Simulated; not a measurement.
Task: Np4+, configuration [Rn] 5f3 (the NIST ground configuration). All-electron calculation, scalar-relativistic Kohn-Sham, PBE, spin-polarised, spherical densities, finite nucleus; open shells are filled with parallel spins first (spin-orbit coupling, left out, can overturn this in heavy ions); Fermi nuclear charge, rms radius 5.7436 fm. Program: a radial shooting solver on a logarithmic mesh with Libxc functionals. Some entries of the table are withheld. Estimate them.

| orbital | occ. | eigenvalue (eV) | <1/r> (bohr^-1) | <r> (bohr) |
|---|---|---|---|---|
| 1s down | 1 | -119063.8 | 125.0 | 0.01344 |
| 1s up | 1 | -119063.8 | 125.0 | 0.01344 |
| 2s up | 1 | -22390.18 | 29.47 | 0.05640 |
| 2s down | 1 | -22390.17 | 29.47 | 0.05640 |
| 2p up | 3 | -18552.24 | 24.49 | 0.05269 |
| 2p down | 3 | -18552.23 | 24.49 | 0.05269 |
| 3s up | 1 | -5704.559 | 10.86 | 0.1455 |
| 3s down | 1 | -5704.239 | 10.86 | 0.1455 |
| 3p up | 3 | -4641.344 | 9.458 | 0.1500 |
| 3p down | 3 | -4641.011 | 9.458 | 0.1500 |
| 3d up | 5 | -3730.808 | 8.764 | 0.1365 |
| 3d down | 5 | -3730.550 | 8.764 | 0.1365 |
| 4s up | 1 | -1493.452 | 4.743 | 0.3148 |
| 4s down | 1 | -1493.245 | 4.742 | 0.3148 |
| 4p up | 3 | -1146.032 | 4.163 | 0.3394 |
| 4p down | 3 | -1145.861 | 4.163 | 0.3394 |
| 4d up | 5 | -800.5962 | 3.761 | 0.3520 |
| 4d down | 5 | -800.4088 | 3.761 | 0.3520 |
| 4f up | 7 | -436.4882 | 3.419 | 0.3473 |
| 4f down | 7 | -436.1836 | 3.419 | 0.3472 |
| 5s up | 1 | -365.1708 | 2.145 | 0.6532 |
| 5s down | 1 | -364.1112 | 2.149 | 0.6522 |
| 5p up | 3 | -257.1727 | 1.850 | 0.7352 |
| 5p down | 3 | -255.7543 | 1.854 | 0.7338 |
| 5d up | 5 | -144.3403 | (1) | 0.8590 |
| 5d down | 5 | -142.5583 | (2) | 0.8573 |
| 6s up | 1 | -87.6518 | 0.9384 | 1.407 |
| 6s down | 1 | -85.8417 | 0.9327 | 1.414 |
| 6p up | 3 | -60.1580 | (3) | 1.687 |
| 6p down | 3 | -58.7685 | (4) | 1.701 |
| 5f up | 3 | -42.3196 | 1.030 | (5) |
| 5f down | 0 | -40.4506 | 1.023 | (6) |

Result: 
(1) 5d up <1/r> (bohr^-1): 1.540
(2) 5d down <1/r> (bohr^-1): 1.545
(3) 6p up <1/r> (bohr^-1): 0.7664
(4) 6p down <1/r> (bohr^-1): 0.7584
(5) 5f up <r> (bohr): 1.267
(6) 5f down <r> (bohr): 1.281

The calculation behind this needed 0.28 s (wall time) on one thread (processor not recorded).
